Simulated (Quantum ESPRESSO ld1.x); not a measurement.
Q: The aim is the curium ion Cm3+ in [Rn] 5f7. What will ld1.x (Quantum ESPRESSO 7.5) do with this input?

```
 &input
    zed=96.0,
    iswitch=1,
    rel=1,
    lsd=1,
    dft='PZ',
    config='[Rn] 5f7',
    tr2=1e-22,
    prefix='ld1',
    max_out_wfc=37,
    file_charge='ld1.rho',
 /
```

A: Usable despite the warning. The threshold lies below the rounding noise, so the cycle runs to its limit and warns, but the energy differs from the sound run by less than 1e-5 hartree.

Output (excerpt):

```
     Program LD1 v.7.5 starts

     Message from routine scf:
     warning: convergence not achieved
     --------------------------- All-electron run ----------------------------

     scalar relativistic calculation

     atomic number is 96.00
     dft =PZ   lsd =1 sic =0 latt =0  beta=0.20 tr2=1.0E-22
     Exchange-correlation= PZ
                           (   1   1   0   0   0   0   0)
     mesh =2147 r(mesh) =  99.84828 a.u. xmin = -8.00 dx = 0.00800
     1 Ry =  13.60569312 eV, c = 137.03599908

     n l     nl                  e(Ry)          e(Ha)          e(eV)
     1 0     1S 1( 1.00)     -9475.0804     -4737.5402   -128915.0367
     2 0     2S 1( 1.00)     -1802.7090      -901.3545    -24527.1056
     2 1     2P 1( 3.00)     -1473.1965      -736.5982    -20043.8591
     3 0     3S 1( 1.00)      -462.8607      -231.4303     -6297.5400
     3 1     3P 1( 3.00)      -372.4183      -186.2092     -5067.0092
     4 0     4S 1( 1.00)      -122.3067       -61.1534     -1664.0676
     4 1     4P 1( 3.00)       -92.8385       -46.4193     -1263.1322
     3 2     3D 1( 5.00)      -299.4328      -149.7164     -4073.9911
     5 0     5S 1( 1.00)       -29.3489       -14.6744      -399.3121
     5 1     5P 1( 3.00)       -20.0355       -10.0177      -272.5967
     4 2     4D 1( 5.00)       -65.1113       -32.5557      -885.8845
     6 0     6S 1( 1.00)        -6.0111        -3.0055       -81.7848
     5 2     5D 1( 5.00)       -10.7674        -5.3837      -146.4984
     4 3     4F 1( 7.00)       -36.3548       -18.1774      -494.6319
     6 1     6P 1( 3.00)        -3.7440        -1.8720       -50.9391
     5 3     5F 1( 7.00)        -2.3769        -1.1884       -32.3389
     1 0     1S 2( 1.00)     -9475.0806     -4737.5403   -128915.0395
     2 0     2S 2( 1.00)     -1802.7055      -901.3528    -24527.0580
     2 1     2P 2( 3.00)     -1473.1932      -736.5966    -20043.8145
     3 0     3S 2( 1.00)      -462.8012      -231.4006     -6296.7314
     3 1     3P 2( 3.00)      -372.3564      -186.1782     -5066.1675
     4 0     4S 2( 1.00)      -122.2626       -61.1313     -1663.4678
     4 1     4P 2( 3.00)       -92.7977       -46.3989     -1262.5772
     3 2     3D 2( 5.00)      -299.3826      -149.6913     -4073.3082
     5 0     5S 2( 1.00)       -29.1565       -14.5782      -396.6943
     5 1     5P 2( 3.00)       -19.7952        -9.8976      -269.3271
     4 2     4D 2( 5.00)       -65.0665       -32.5332      -885.2747
     6 0     6S 2( 1.00)        -5.7539        -2.8770       -78.2860
     5 2     5D 2( 5.00)       -10.4874        -5.2437      -142.6880
     4 3     4F 2( 7.00)       -36.2921       -18.1461      -493.7798
     6 1     6P 2( 3.00)        -3.5533        -1.7767       -48.3457
     5 3     5F 2( 0.00)        -2.1048        -1.0524       -28.6368

     final scf error:  4.6E-18 reached in 201 iterations

     Etot =  -62418.350553 Ry,  -31209.175277 Ha, -849244.922870 eV
     Total magnetization:    7.00 Bohr mag.

     Ekin =   74965.583023 Ry,   37482.791512 Ha, 1019958.717398 eV
     Encl = -159293.632094 Ry,  -79646.816047 Ha,-2167300.274713 eV
     Eh   =   22898.750994 Ry,   11449.375497 Ha,  311553.378922 eV
     Exc  =    -989.052476 Ry,    -494.526238 Ha,  -13456.744477 eV
```

Run on one thread of a shared host, so times are rough (Intel(R) Xeon(R) Processor @ 2.60GHz): 2.1 s of CPU time, 2.1 s wall, 201 iterations on 2147 mesh points, peak memory 30 MiB.
